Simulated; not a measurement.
Mo+, 41 electrons, occupied as [Kr] 4d5 (the NIST ground configuration). Calculated with a radial shooting solver on a logarithmic mesh with Libxc functionals: scalar-relativistic Kohn-Sham, PBE, spin-unpolarised, spherical densities, finite nucleus; Fermi nuclear charge, rms radius 4.4091 fm.

Normalised radial functions P(r) = r R(r), r in bohr:

```
   r/bohr * 4p (the largest magnitude, 1.02, reaches the edge; | marks zero)
 0.005252                             *
  0.00822                             |*
  0.01287                             |*
  0.01998                             | *
  0.03127                             |   *
  0.04855                             |      *
  0.07599                             |        *
   0.1189                             |     *
   0.1847                         *   |
    0.289               *             |
   0.4524                      *      |
   0.7024                             |               *
    1.099                             |                          *
    1.707                             |                *
    2.672                             |   *
    4.182                             *
    6.493                             *
    10.16                             *
```

4p: eigenvalue -45.289 eV, 2 radial nodes at r = 0.160, 0.523 bohr, <r> = 1.24 bohr, 90 % of the charge inside 1.84 bohr.

The run behind this took 0.13 s on one thread of Intel Xeon Platinum 8488C. The host was shared, so the time is rough.
